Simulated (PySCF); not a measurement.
C₂H₅FO₂Si, SMILES FC1([SiH3])OCO1.

Geometry: PBE0-D3(BJ)/def2-SVP. This is a generated structure with no PubChem entry under its InChIKey; it may be hypothetical.

All values below come from SMD-M06-2X/def2-SVP (PySCF).

Solvation free energies are E(SMD) − E(gas) at the gas-phase geometry, for 1 M in both phases. In vacuum the dipole moment is 1.83 D.

Computed solvation free energies in water, ethanol, acetone:
```tsv
solvent	ΔG(solv) (kcal/mol)	its non-electrostatic (CDS) part	dipole (D)
water	-2.5	3.9	2.35
ethanol	-4.0	1.7	2.32
acetone	-4.2	-0.3	2.29
```
